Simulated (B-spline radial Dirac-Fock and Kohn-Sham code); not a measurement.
# Ts 6s: cross section and angular parameters

System: neutral tennessine, configuration [Rn] 5f14 6d10 7s2 7p5 (predicted ground configuration); threshold 213.8 eV (orbital energy of the model). Model: Dirac-Hartree-Slater photoionisation with a Latter tail; cross sections with all multipoles, angular parameters from the dipole term and its interference with E2. Program: an atomic code on a B-spline grid.

For linearly polarised light dσ/dΩ = σ/(4π) [1 + β P₂(cos θ) + (δ + γ cos²θ) sin θ cos φ], with θ from the polarisation vector and φ the angle between the beam and the projection of the electron momentum on the plane normal to the polarisation.

```
hν (eV)  σ (kb)       β       γ
    307    95.3  -0.374   0.056
    334    78.3  -0.429   0.020
    351    69.9  -0.457   0.001
    561    26.2  -0.536  -0.049
    600    23.0  -0.522  -0.036
    630    20.9  -0.509  -0.023
    642    20.2  -0.504  -0.018
    644    20.0  -0.503  -0.017
    898    10.9  -0.366   0.120
    926    10.3  -0.349   0.136
   1000    9.05  -0.303   0.180
   1050    8.32  -0.270   0.212
   1790       ?       ?       ?
   4360   0.773   0.687   1.137
   5570   0.515   0.817   1.155
   6110   0.442   0.864   1.147
   6260   0.425   0.877   1.143
 8047.8   0.280   0.996   1.069
   8540   0.253   1.022   1.040
 9251.7   0.221   1.056   0.993
   9720   0.203   1.076   0.961
  11800   0.145   1.147   0.806
  15000  0.0950   1.226   0.575
```

Q: Give the values at 1790 eV.

A: σ = 3.36 kb, β = 0.105, γ = 0.620.

Values without a named source are computed, but for edge energies of neutral atoms, which are taken from tables.
